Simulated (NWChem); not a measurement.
```csv
,SMILES,formula,geometry optimised at
A,C([SiH](Cl)N)=C,C2H6ClNSi,B3LYP/6-31G* (spherical d)
B,[Cl][Cd][I],CdICl,PBE0/def2-SVP
C,[OH2]->[CuH],CuH3O,PBE0/def2-SVP
D,[OH][In]([I])[I],InHOI2,PBE0/def2-SVP
```

Q: Rank by dipole moment, lowest first, as NWChem gives it at M05-2X/def2-SVP; def2 core potentials past Kr. Flexible species stand in one conformer each, which need not be the lowest.

A: B (0.23 D), D (1.29 D), A (1.95 D), C (6.41 D)
